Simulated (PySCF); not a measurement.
Species: C4H7AsSi.
Atom-mapped SMILES: `[CH:1]#[C:2][Si@H:3]([AsH2:4])[CH:5]=[CH2:6]` (hydrogens: H7 on C1; H8 on Si3; H9, H10 on As4; H11 on C5; H12, H13 on C6)

Method: PySCF, PBE0-D3(BJ)/def2-SVP geometry optimisation, gas phase.

(1) What internal coordinates does the optimisation give?

Answers

(1) 
| bond | length (pm) | order |
| --- | --- | --- |
| C1≡C2 | 121.8 | triple |
| C2–Si3 | 183.8 | single |
| Si3–As4 | 237.0 | single |
| Si3–C5 | 187.0 | single |
| C5=C6 | 133.7 | double |
| C1–H7 | 107.6 | single |
| Si3–H8 | 149.4 | single |
| As4–H9, As4–H10 | 152.6 | single |
| C5–H11 | 109.9 | single |
| C6–H12 | 109.7 | single |
| C6–H13 | 109.6 | single |

Bonds in one row agree within 1 pm and their mean is given. Orders are formal, as drawn. A selection of angles:
| angle | degrees |
| --- | --- |
| C2–C1–H7 | 179.6 |
| C1–C2–Si3 | 177.6 |
| C2–Si3–As4 | 106.8 |
| C2–Si3–C5 | 109.9 |
| C2–Si3–H8 | 107.5 |
| As4–Si3–C5 | 110.0 |
| As4–Si3–H8 | 112.4 |
| C5–Si3–H8 | 110.2 |
| Si3–As4–H9 | 91.9 |
| H9–As4–H10 | 92.2 |
| Si3–C5–C6 | 124.4 |
| Si3–C5–H11 | 117.1 |
| C6–C5–H11 | 118.5 |
| C5–C6–H12 | 122.2 |
| C5–C6–H13 | 122.0 |
| H12–C6–H13 | 115.8 |

Torsions: C2–Si3–C5–C6 118° (anticlinal).

The 2 C–C bonds span 1.218 Å (C1≡C2, drawn triple) to 1.337 Å (C5=C6, drawn double), a spread of 0.119 Å. The C–Si distances run from 1.838 Å (C2–Si3, drawn single) to 1.870 Å (Si3–C5, drawn single), a spread of 0.032 Å. As4 (arsenic bonded to Si and 2 H) is pyramidal (angles 92.2°, 91.9° and 90.9°, sum 275.0°, 0.95 Å off the plane of its three neighbours). Si3 (SiH silicon) is tetrahedral (angles from 106.8° to 112.4°). Of the pairs four or more bonds apart, As4···H12 is among the closest relative to their van der Waals radii: 3.00 Å, 98 % of the sum of Bondi's values.

Point group: C1 (no symmetry element, even within 0.4 Å). PBE0-D3(BJ)/def2-SVP frequencies: not computed here. One conformer, not necessarily the lowest (C2–Si3–As4–H 161° and 69°, C2–Si3–C5–C6 118°).

The PBE0-D3(BJ)/def2-SVP geometry optimisation behind this (13 atoms in its input) took 55 s on one thread of Arm Neoverse V2, with a peak memory of 0.64 GiB. The host was shared with other jobs, which can slow a run.
